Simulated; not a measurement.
A set of 12 reactions (ligand exchange), with CCSD(T)/CBS values in kJ/mol:

| reaction | ΔE |
| --- | --- |
| `B[SiH2]N=C` + `N[SiH2]F` → `B[SiH2]N[SiH2]F` + `C=N` | -13.0 |
| `[AlH2][N]1[CH2][AlH]1` + `[OH][AlH2]` → `[AlH2][O][AlH2]` + `[CH2]1[NH][AlH]1` | -54.4 |
| `B[Si](O)(O)F` + `CO[SiH2]N` → `BN[SiH2]OC` + `O[SiH](O)F` | -164.3 |
| `C#COC[SiH3]` + `N[SiH2]S` → `[SiH3]N[SiH2]S` + `C#COC` | -79.9 |
| `[F][GaH][SiH3]` + `BS` → `B[S][GaH][SiH3]` + H–F | 1.9 |
| `CO[SiH](F)N=C=O` + `S[SiH2]Cl` → `CO[SiH](F)S[SiH2]Cl` + `N=C=O` | 39.0 |
| `BCC(C)N` + `C[O][AlH][NH2]` → `B[NH][AlH][O]C` + `CC(C)N` | -126.7 |
| `FCOC(F)[SiH3]` + `[OH][In]([SH])[O][SiH3]` → `[SiH3][O][In]([SH])[O][SiH3]` + `FCOCF` | -130.5 |
| `C[Si](O)(O)F` + HCl → `O[Si](O)(F)Cl` + CH₄ | -95.2 |
| `B[Si@@H]1C[C@H]1F` + `O[SiH](O)F` → `BO[SiH](O)F` + `FC1C[SiH2]1` | -128.8 |
| `BN=CC` + `N=C(O)[SiH3]` → `B/N=C(/O)[SiH3]` + `CC=N` | 11.2 |
| `Cl[SiH2][SnH3]` + `OC(F)(F)F` → `FC(F)(F)[O][SnH3]` + `[SiH3]Cl` | -18.7 |

Calculated with an electronic-structure code (gas phase, PBE0-D4/def2-TZVP geometries, no zero-point term in ΔE). CCSD(T)/CBS is the MP2 limit (def2-TZVPP, def2-QZVPP) plus CCSD(T) − MP2 in def2-TZVPP, frozen cores. Small cases extrapolate CCSD(T) itself. Functionals use def2-TZVPP. B3LYP here is the variant with VWN-RPA as its local correlation; programs differ in this. def2 core potentials past Kr. For Ga, In, Sn outer-core shells are correlated without core-valence functions, which leaves a few kJ/mol of doubt a bond. Scalar relativity is left out up to krypton. One conformer a species, not always the lowest.

(1) Give the mean, mean absolute and largest difference (level minus CCSD(T)/CBS, kJ/mol) for: PBE-D4, PBE0-D4, B3LYP-D4, ωB97X-V, B2PLYP, PBE0, B3LYP, HF/def2-TZVPP, SCS-MP2/def2-TZVPP, CCSD/def2-TZVPP, HF/def2-QZVPP, HF/CBS(def2), MP2/CBS(def2), CCSD/CBS(def2). (An estimate is asked.)

The largest T1 diagnostic in the set is 0.018, for `N=C=O` (customary mark 0.02).

CCSD(T)/CBS is a level of theory with its own doubt, and the functionals carry their triple-zeta basis error, so these figures describe this set and don't rank the functionals.

## Answers

(1) The calculation gave: 
| level | mean | mean absolute | largest |
| --- | --- | --- | --- |
| PBE-D4 | 6.7 | 9.7 | 23.6 |
| PBE0-D4 | 3.8 | 5.3 | 16.3 |
| B3LYP-D4 | 2.0 | 2.4 | 13.3 |
| ωB97X-V | 1.8 | 3.6 | 17.5 |
| B2PLYP | 1.7 | 4.2 | 18.6 |
| PBE0 | 5.2 | 5.8 | 15.9 |
| B3LYP | 4.7 | 5.9 | 26.9 |
| HF/def2-TZVPP | -1.2 | 16.7 | -30.4 |
| SCS-MP2/def2-TZVPP | -1.8 | 5.2 | -9.8 |
| CCSD/def2-TZVPP | 0.6 | 3.7 | 9.2 |
| HF/def2-QZVPP | -1.6 | 17.8 | -32.4 |
| HF/CBS(def2) | -1.6 | 17.9 | -32.7 |
| MP2/CBS(def2) | -2.3 | 2.8 | -6.5 |
| CCSD/CBS(def2) | 0.2 | 2.6 | -5.6 |

Wall-clock times of runs on species here (2 to 15 atoms): PBE-D4/def2-TZVPP single point (47 runs), 0.2 to 12 s each on 2 to 4 threads, plus one NVIDIA H100 GPU for 3 of the runs; wB97X-V/def2-TZVPP single point (47 runs), 0.4 to 15 s each on 2 to 4 threads, plus one NVIDIA H100 GPU for 3 of the runs; CCSD(T)/def2-QZVPP single point (14 runs), 0.75 to 71 s each on 2 threads, plus one NVIDIA H100 GPU for 6 of the runs; PBE0-D4/def2-TZVP vibrational analysis (35 runs), 1.2 s to 2.9 min each on 2 to 4 threads, plus one NVIDIA H100 GPU for 3 of the runs. They ran on various AMD EPYC, Arm Neoverse and Intel Xeon processors (where recorded). Some hosts and some GPUs were shared with other jobs. The program was a development build.
